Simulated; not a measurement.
C4H12Al2Cl2, singlet, geometry from GFN2-xTB (such geometries of metal compounds can be far from the true shape); the program with CAM-B3LYP/STO-3G.

The program was given this input:
Input:
```yaml
crystal:
  periodic: [false, false, false]
  atoms:
    - {symbol: Al, position_ang: [1.59855021, -0.03057342, 0.00463973]}
    - {symbol: Al, position_ang: [-1.61336897, 0.00155528, 0.00472869]}
    - {symbol: Cl, position_ang: [0.00730989, 1.52778200, -0.00386661]}
    - {symbol: C, position_ang: [2.38994334, -0.03138009, 1.82767589]}
    - {symbol: H, position_ang: [3.01198163, -0.91511633, 2.00075804]}
    - {symbol: H, position_ang: [1.65590790, -0.00931276, 2.64193694]}
    - {symbol: H, position_ang: [3.04860191, 0.82815613, 1.98619874]}
    - {symbol: C, position_ang: [2.39136942, -0.04096536, -1.81766362]}
    - {symbol: H, position_ang: [3.03769748, -0.90968650, -1.97628823]}
    - {symbol: H, position_ang: [3.02606840, 0.83393915, -1.98983279]}
    - {symbol: H, position_ang: [1.65737695, -0.05205210, -2.63217812]}
    - {symbol: Cl, position_ang: [-0.02252944, -1.55679699, 0.01129102]}
    - {symbol: C, position_ang: [-2.40511627, 0.01706090, 1.82747850]}
    - {symbol: H, position_ang: [-3.05291727, -0.84874171, 1.99646093]}
    - {symbol: H, position_ang: [-3.03850518, 0.89483573, 1.98887797]}
    - {symbol: H, position_ang: [-1.67145784, 0.01452920, 2.64233703]}
    - {symbol: C, position_ang: [-2.41044237, -0.00295990, -1.81567932]}
    - {symbol: H, position_ang: [-3.06130128, -0.86906598, -1.97091707]}
    - {symbol: H, position_ang: [-1.68028514, -0.01779180, -2.63347751]}
    - {symbol: H, position_ang: [-3.04222996, 0.87439109, -1.98547169]}
basis:
  gaussian:
    orbitals: STO-3G
hamiltonian:
  xc: cam_b3lyp
accuracy: high
```

### Question
Predict the main parts of the log of this run.

### Answer

```
Functional definition: CAM-B3LYP
1555 factors; integrals over basis functions are off by at most 6.5e-9 eV
513 factors; integrals over basis functions are off by at most 8.7e-10 eV
mean field evaluation 1: about -42102.0041 eV, gradient 2.8e1 eV
mean field evaluation 2: about -42104.1253 eV, gradient 1.3e1 eV
mean field evaluation 4: about -42104.6331 eV, gradient 3.3e-1 eV
mean field evaluation 8: about -42104.5066 eV, gradient 3.0e-3 eV
mean field evaluation 16: about -42104.5066 eV, gradient 1.3e-7 eV
mean field -42104.50655672 eV, -1547.3120765000 hartree, gradient 5.3e-9 eV, S^2 0.000000; 0 other end points of the search recorded, 0 dependent functions left out
reference -42104.50658268 eV, -1547.3120774538 hartree; 48, 48 occupied and 20, 20 virtual orbitals, 1555 factors
Total energy: -42104.50658268 eV, -1547.3120774538 hartree
```
